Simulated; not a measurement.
Harmonic frequencies (cm⁻¹) at PBE0-D4/def2-TZVP from the program: 91, 115, 280, 353, 379, 487, 524, 568, 987, 996, 1021, 1252, 1425, 1642, 1822, 3124, 3158, 3212.

Each molecule was computed in one conformer, which needn't be the lowest.

(1) Which molecule is it?
A. `C[Si](N)Cl`•
B. `[CH2]S(C)=O`•
C. `C=[CH][SnH][Cl]`•
D. `[Cl][GeH][GeH3]`•

## Answers

(1) C.

Wall-clock times of runs on species here: PBE0-D4/def2-TZVP vibrational analysis (4 runs), 86 s to 1.9 min each. They ran on 4 threads of Arm Neoverse V1 or Arm Neoverse V2. Shared hosts; development build.
